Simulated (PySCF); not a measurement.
Mean polarisability (bohr³) of eight silicon and germanium compounds: PBE beside PBE0, computed with PySCF for isolated molecules in the bases named; differences from unrounded values. The eight are the first of their class met in an unordered collection, after screening for sound electronic states; none was chosen by its value. Each molecule has one DFT geometry for both levels.

```json
[
 {"molecule": "C₄H₅ClSi, SMILES C#C/C=C\\[SiH2]Cl", "basis": "def2-TZVP", "PBE0": "84.2", "PBE": "86.6", "difference": "2.4"},
 {"molecule": "C3H5ClOSi, SMILES C1OC[Si@H](Cl)C=1", "basis": "def2-TZVP", "PBE0": "71.8", "PBE": "74.3", "difference": "2.5"},
 {"molecule": "Si(F)2(Br)(NH2) (BrF2H2NSi), SMILES F[Si](N)(F)Br", "basis": "def2-TZVP", "PBE0": "47.3", "PBE": "49.5", "difference": "2.2"},
 {"molecule": "C₂H₅FOSi, SMILES C=C[SiH](F)O", "basis": "def2-TZVP", "PBE0": "50.2", "PBE": "52.1", "difference": "1.9"},
 {"molecule": "C3H10ClNSi, SMILES CN[C@@H](C)[SiH2]Cl", "basis": "def2-TZVP", "PBE0": "83.8", "PBE": "87.4", "difference": "3.6"},
 {"molecule": "Si(F)(Cl)(OMe)(NH2) (CH5ClFNOSi), SMILES CO[Si](N)(F)Cl", "basis": "def2-TZVP", "PBE0": "55.7", "PBE": "58.4", "difference": "2.6"},
 {"molecule": "Ge(H)(F)2(vinyl) (C₂H₄F₂Ge), SMILES [GeH]([CH]=C)([F])[F]", "basis": "def2-TZVP", "PBE0": "49.3", "PBE": "51.2", "difference": "1.9"},
 {"molecule": "CH7FOSi2, SMILES O[Si@@H](F)C[SiH3]", "basis": "def2-TZVP", "PBE0": "66.1", "PBE": "69.0", "difference": "2.8"}
]
```

PBE lies below PBE0 in 0 and above it in 8 of the eight; the mean signed difference is 2.5 and the largest 3.6 bohr³.
